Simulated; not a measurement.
Pd XLV, configuration 1s1 2s1 (not the ground configuration). All-electron calculation, Dirac Kohn-Sham, PBE, spin-unpolarised, spherical densities, point nucleus. Program: a radial shooting solver on a logarithmic mesh with Libxc functionals.

Unscreened Slater integrals over Kohn-Sham orbitals (cm^-1). Large and small components are both included.

F0(2s1/2,2s1/2): 1564800
F0(2s1/2,1s1/2): 2209200
G0(2s1/2,1s1/2): 242720
F0(1s1/2,1s1/2): 6574900

The calculation behind this took 0.03 s of wall time on one thread (processor not recorded).
